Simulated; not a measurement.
Results of a calculation; reference values are marked as such.
Species: the copernicium ion Cn2+. Configuration: [Rn] 5f14 6d(3/2: 4, 5/2: 4) 7s2 (not the ground configuration). Level of theory: Dirac Kohn-Sham, BLYP, spin-unpolarised, spherical densities, finite nucleus; Fermi nuclear charge, rms radius 6.07 fm (estimated from 0.836 A^(1/3) + 0.57 fm) (a radial shooting solver on a logarithmic mesh with Libxc functionals).

Unscreened Slater integrals over Kohn-Sham orbitals (hartree). Large and small components are both included.

| integral | value |
|---|---|
| F0(6d5/2,6d5/2) | 0.53945 |
| F2(6d5/2,6d5/2) | 0.28808 |
| F4(6d5/2,6d5/2) | 0.19349 |
| F0(6d5/2,7s1/2) | 0.45192 |
| G2(6d5/2,7s1/2) | 0.16566 |
| F0(6d5/2,6d3/2) | 0.55654 |
| F2(6d5/2,6d3/2) | 0.29639 |
| G2(6d5/2,6d3/2) | 0.29472 |
| G4(6d5/2,6d3/2) | 0.19829 |
| F0(6d5/2,6p3/2) | 0.61221 |
| F2(6d5/2,6p3/2) | 0.30680 |
| G1(6d5/2,6p3/2) | 0.35477 |
| G3(6d5/2,6p3/2) | 0.22341 |
| F0(7s1/2,7s1/2) | 0.40573 |
| F0(7s1/2,6d3/2) | 0.46024 |
| G2(7s1/2,6d3/2) | 0.14691 |
| F0(7s1/2,6p3/2) | 0.48511 |
| G1(7s1/2,6p3/2) | 0.074813 |
| F0(6d3/2,6d3/2) | 0.57574 |
| F2(6d3/2,6d3/2) | 0.30799 |
| F0(6d3/2,6p3/2) | 0.63952 |
| F2(6d3/2,6p3/2) | 0.33058 |
| G1(6d3/2,6p3/2) | 0.40055 |
| G3(6d3/2,6p3/2) | 0.25182 |
| F0(6p3/2,6p3/2) | 0.73626 |
| F2(6p3/2,6p3/2) | 0.40379 |

Time and hardware: the calculation behind this took 0.27 s on one thread (processor not recorded).
